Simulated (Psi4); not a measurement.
H$_{4}$NSi, charge -1, singlet, at a GFN2-xTB geometry (a state made from the parent by changing its charge) (a gas-phase anion, which may not be bound at this level); Psi4 with MN15/pcseg-1.

Psi4 was given this input:
```
memory 2 GB

molecule mol {
-1 1
  N     1.060816   -0.446749   -0.278868
  Si   -0.432845    0.146065    0.084595
  H     1.844198    0.031176    0.166232
  H    -0.949830    0.136331    1.526224
  H    -1.448068   -0.671379   -0.651863
  H    -0.812176    1.586205   -0.272849
}

set basis pcseg-1
set reference rks

energy('mn15')
print_variables()
```

Question: Write the output that Psi4 gives for this input, abridged.

Answer: 
```
   => Loading Basis Set <=

    Name: PCSEG-1
    Role: ORBITAL
    Keyword: BASIS

         ---------------------------------------------------------
                                   SCF
               by Justin Turney, Rob Parrish, Andy Simmonett
                          and Daniel G. A. Smith
                              RKS Reference
         ---------------------------------------------------------

  ==> Geometry <==

    Molecular point group: c1
    Full point group: C1

    Geometry (in Angstrom), charge = -1, multiplicity = 1:

       Center              X                  Y                   Z               Mass
    ------------   -----------------  -----------------  -----------------  -----------------
         N            1.031074433393    -0.423306775419    -0.262251440402    14.003074004430
         SI          -0.462586566607     0.169507224581     0.101211559598    27.976926534650
         H            1.814456433393     0.054618224581     0.182848559598     1.007825032230
         H           -0.979571566607     0.159773224581     1.542840559598     1.007825032230
         H           -1.477809566607    -0.647936775419    -0.635246440402     1.007825032230
         H           -0.841917566607     1.609647224581    -0.256232440402     1.007825032230

  Running in c1 symmetry.

  Rotational constants: A =      2.66677  B =      0.48187  C =      0.46950 [cm^-1]
  Rotational constants: A =  79947.72488  B =  14446.08149  C =  14075.24963 [MHz]
  Nuclear repulsion =   58.280238151306214

  Charge       = -1
  Multiplicity = 1
  Electrons    = 26
  Nalpha       = 13
  Nbeta        = 13

  ==> Algorithm <==

  SCF Algorithm Type is DF.
  DIIS enabled.
  MOM disabled.
  Fractional occupation disabled.
  Guess Type is SAD.
  Energy threshold   = 1.00e-06
  Density threshold  = 1.00e-06
  Integral threshold = 1.00e-12

  ==> Primary Basis <==

  Basis Set: PCSEG-1
    Blend: PCSEG-1
    Number of shells: 26
    Number of basis functions: 52
    Number of Cartesian functions: 54
    Spherical Harmonics?: true
    Max angular momentum: 2

  ==> DFT Potential <==

   => LibXC <=

    Version 7.1.2
    S. Lehtola, C. Steigemann, M. J. T. Oliveira, and M. A. L. Marques,  SoftwareX 7, 1–5 (2018) (10.1016/j.softx.2017.11.002)

   => Composite Functional: MN15 <=

   MN15 Hybrid Meta-GGA Exchange-Correlation Functional

    H. S. Yu, X. He, S. L. Li, and D. G. Truhlar, Chem. Sci. 7, 5032-5051, 2016

    Deriv               =              1
[...]
   @DF-RKS iter   3:  -346.44393307011120   -1.68361e+00   1.98204e-03 ADIIS/DIIS
   @DF-RKS iter   4:  -346.45070089596675   -6.76783e-03   8.35166e-04 ADIIS/DIIS
   @DF-RKS iter   5:  -346.45183419606315   -1.13330e-03   1.70051e-04 ADIIS/DIIS
   @DF-RKS iter   6:  -346.45187847008066   -4.42740e-05   4.29501e-05 DIIS
   @DF-RKS iter   7:  -346.45188092363560   -2.45355e-06   8.11047e-06 DIIS
   @DF-RKS iter   8:  -346.45188103636099   -1.12725e-07   6.58929e-07 DIIS
  Energy and wave function converged.

  ==> Post-Iterations <==

   Electrons on quadrature grid:
      Ntotal   =   25.9999927750 ; deviation = -7.225e-06

    Orbital Energies [Eh]
    ---------------------

    Doubly Occupied:

[...]
      13A     -0.017932

    Virtual:

[...]
    Final Occupation by Irrep:
              A
    DOCC [    13 ]
    NA   [    13 ]
    NB   [    13 ]

  @DF-RKS Final Energy:  -346.45188103636099

   => Energetics <=

    Nuclear Repulsion Energy =             58.2802381513062144
    One-Electron Energy =                -599.8375617621195488
    Two-Electron Energy =                 211.9191897394493083
    DFT Exchange-Correlation Energy =     -16.8137471649969328
    Empirical Dispersion Energy =           0.0000000000000000
    VV10 Nonlocal Energy =                  0.0000000000000000
    Total Energy =                       -346.4518810363609873

Computation Completed

Properties will be evaluated at   0.000000,   0.000000,   0.000000 [a0]

Properties computed using the SCF density matrix

 Multipole Moments:

 ------------------------------------------------------------------------------------
     Multipole            Electronic (a.u.)      Nuclear  (a.u.)        Total (a.u.)
 ------------------------------------------------------------------------------------

 L = 1.  Multiply by 2.5417464519 to convert [e a0] to [Debye]
 Dipole X            :          1.2910011           -1.4050740           -0.1140730
 Dipole Y            :         -0.6615541            1.1074846            0.4459305
 Dipole Z            :         -0.4343677            0.7850149            0.3506472
 Magnitude           :                                                    0.5786364

 ------------------------------------------------------------------------------------

  Variable Map:
  ----------------------------------------------------------------------------
[...]
  Array Variable Map:
  ----------------------------------------------------------------------------
[...]
[...]
```
